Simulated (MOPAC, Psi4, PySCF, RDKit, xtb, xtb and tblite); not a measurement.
Two geometries of C₇H₈O₂, SMILES CO/C=C\c1ccco1, singlet, relaxed at GFN2-xTB with one dihedral held; other torsions can differ between them too.

Structure A

```
17

C     -3.0388     0.5825    -0.2138
O     -1.6727     0.2510    -0.2809
C     -1.2949    -0.8345     0.4381
C     -0.0259    -1.2394     0.5358
C      1.1095    -0.5151     0.0091
C      1.2636     0.2497    -1.1176
C      2.5761     0.7719    -1.0665
C      3.1205     0.3044     0.0892
O      2.2431    -0.4692     0.7503
H     -3.1784     1.4425    -0.8662
H     -3.3351     0.8509     0.8059
H     -3.6680    -0.2437    -0.5627
H     -2.0937    -1.4034     0.9019
H      0.1974    -2.0889     1.1621
H      0.5313     0.4028    -1.8820
H      3.0467     1.4081    -1.7883
H      4.0837     0.4452     0.5387
```

Structure B

```
17

C      1.1745     1.4748     0.1396
O      1.9023     0.3810     0.6520
C      1.2991    -0.8163     0.7730
C      0.0447    -1.2049     0.5512
C     -1.0955    -0.4029     0.0940
C     -1.9634     0.4022     0.7754
C     -2.9035     0.8719    -0.1747
C     -2.5426     0.3169    -1.3608
O     -1.4531    -0.4568    -1.2114
H      1.8951     2.2846     0.0314
H      0.7404     1.2409    -0.8357
H      0.3791     1.7801     0.8240
H      2.0274    -1.5379     1.1219
H     -0.1683    -2.2567     0.6885
H     -1.9375     0.6251     1.8229
H     -3.7298     1.5280     0.0074
H     -2.9592     0.3896    -2.3457
```

**Question.** Which is lower in energy at the level B3LYP-D3(BJ)/def2-SVP // GFN2-xTB run with Psi4 1.11, and by how much?

**Answer.** A is lower, by 3.04 kcal/mol (dihedral C3–C4–C5–O9: 140° in A, 100° in B).

E(B) − E(A) in kcal/mol at the other levels, on the same two geometries: GFN2-xTB (xtb and tblite) 2.07; MMFF94 // GFN2-xTB (RDKit) 5.03; B3LYP/def2-SVP // GFN2-xTB (Psi4) 4.53; PBE/def2-SVP // GFN2-xTB (Psi4) 4.17; PBE-D3(BJ)/def2-SVP // GFN2-xTB (Psi4) 3.24; UFF // GFN2-xTB (RDKit) 16.02; PM6, restricted, heats of formation // GFN2-xTB (MOPAC) -2.96; PM7, restricted, heats of formation // GFN2-xTB (MOPAC) -1.70; GFN1-xTB // GFN2-xTB (xtb) 2.35; restricted B3LYP/6-31G*, spherical d, density fitting // GFN2-xTB (PySCF) 3.97; restricted Hartree-Fock/STO-3G // GFN2-xTB (PySCF) 4.55; restricted LDA (SVWN5)/6-31G*, spherical d, density fitting // GFN2-xTB (PySCF) 2.36; restricted B3LYP/3-21G, density fitting // GFN2-xTB (PySCF) 2.45.
